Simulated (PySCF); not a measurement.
Geometry (Å), X unknown:
```json
{"atom": "X1", "x": "0.01", "y": "-0.01", "z": "-0.01"}
{"atom": "F2", "x": "0.01", "y": "-0.02", "z": "1.87"}
{"atom": "F3", "x": "0.02", "y": "-0.01", "z": "-1.88"}
{"atom": "F4", "x": "1.89", "y": "0.00", "z": "-0.01"}
{"atom": "F5", "x": "-1.86", "y": "-0.03", "z": "-0.02"}
{"atom": "F6", "x": "0.00", "y": "1.86", "z": "0.00"}
{"atom": "F7", "x": "0.02", "y": "-1.89", "z": "-0.01"}
```

Total charge 0, multiplicity 1, PBE0-D3(BJ)/def2-SVP geometry.

GIAO shieldings of the other atoms, PBE0, dyall-v2z on X and pcJ-1 elsewhere, two-component X2C with screened spin–orbit coupling, gas phase (PySCF).

```csv
atoms,spin-free (ppm),with spin–orbit (ppm)
F2/F3/F4/F5/F6/F7,131.7,147.7
```

The difference holds spin–orbit coupling and the nuclei's own spin-dependent field terms, which count from fluorine on.

**Question.** What is X, and roughly what is its own shielding with spin–orbit coupling?

**Answer.** X is tellurium (Te); σ = 3285 ppm at X1. The compound is `F[Te](F)(F)(F)(F)F`, F6Te.

Time and hardware: of two timed runs behind this (PBE0/pcJ-1 Te:dyall-v2z NMR shielding; inputs of 7 atoms), the shorter needed 40 s of wall time and the longer 2.1 min, on one thread of AMD EPYC 9R14. The hosts were shared, so the times are rough.
